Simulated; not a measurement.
Reactions of `O[SiH2][SiH2]O[SiH3]`.

Calculated with an electronic-structure code (gas phase, PBE0-D4/def2-TZVP geometries, no zero-point term in ΔE). CCSD(T)/CBS adds triple-zeta CCSD(T) − MP2 to the extrapolated MP2 energy (def2 sets, frozen cores). This one scheme is used for every species. Functionals use def2-TZVPP. B3LYP here is the variant with VWN-RPA as its local correlation; programs differ in this. Scalar relativity is left out up to krypton. One conformer a species, not always the lowest.

```json
{"reaction": "`O[SiH2][SiH2]O[SiH3]` + `OC[SiH2]Cl` → `[SiH3]OC[SiH2]Cl` + `O[SiH2][SiH2]O`", "CCSD/CBS(def2) (eV)": "0.16", "ωB97X-V (eV)": "0.15", "B3LYP-D4 (eV)": "0.18", "CCSD(T)/CBS(def2) (eV)": "0.16"}
{"reaction": "`O[SiH2][SiH2]O[SiH3]` + `[NH2][AlH2]` → `O[SiH2][NH][AlH2]` + disiloxane", "CCSD/CBS(def2) (eV)": "-0.94", "ωB97X-V (eV)": "-0.87", "B3LYP-D4 (eV)": "-0.84", "CCSD(T)/CBS(def2) (eV)": "-0.92"}
{"reaction": "`O[SiH2][SiH2]O[SiH3]` + H₂S → `O[SiH2]S` + disiloxane", "CCSD/CBS(def2) (eV)": "-0.89", "ωB97X-V (eV)": "-0.85", "B3LYP-D4 (eV)": "-0.81", "CCSD(T)/CBS(def2) (eV)": "-0.88"}
{"reaction": "`O[SiH2][SiH2]O[SiH3]` + `N[SiH3]` → `[SiH3]N[SiH2]O[SiH3]` + silanol", "CCSD/CBS(def2) (eV)": "-1.01", "ωB97X-V (eV)": "-0.94", "B3LYP-D4 (eV)": "-0.93", "CCSD(T)/CBS(def2) (eV)": "-0.99"}
{"reaction": "`O[SiH2][SiH2]O[SiH3]` + `C[SiH2]F` → `C[SiH](F)[SiH2]O` + disiloxane", "CCSD/CBS(def2) (eV)": "0.03", "ωB97X-V (eV)": "0.03", "B3LYP-D4 (eV)": "0.04", "CCSD(T)/CBS(def2) (eV)": "0.04"}
{"reaction": "`O[SiH2][SiH2]O[SiH3]` + `C[O][Zn][OH]` → `C[O][Zn][O][SiH3]` + `O[SiH2][SiH2]O`", "CCSD/CBS(def2) (eV)": "-0.06", "ωB97X-V (eV)": "-0.06", "B3LYP-D4 (eV)": "0.00", "CCSD(T)/CBS(def2) (eV)": "-0.05"}
{"reaction": "`O[SiH2][SiH2]O[SiH3]` + `C=N` → `C=N[SiH2]O[SiH3]` + silanol", "CCSD/CBS(def2) (eV)": "-0.71", "ωB97X-V (eV)": "-0.67", "B3LYP-D4 (eV)": "-0.68", "CCSD(T)/CBS(def2) (eV)": "-0.69"}
```

Largest T1 diagnostic: 0.017, for `C[O][Zn][OH]`.

Wall-clock times of runs on species here (3 to 14 atoms): PBE0-D4/def2-TZVPP single point (18 runs), 0.25 to 9.1 s each on 2 to 4 threads, plus one NVIDIA H100 GPU for 2 of the runs; PBE0-D4/def2-TZVP vibrational analysis (16 runs), 2.9 s to 11 min each on 2 to 4 threads, plus one NVIDIA H100 GPU for one of the runs. They ran on various AMD EPYC and Arm Neoverse processors (where recorded). Some hosts and some GPUs were shared with other jobs. The program was a development build.
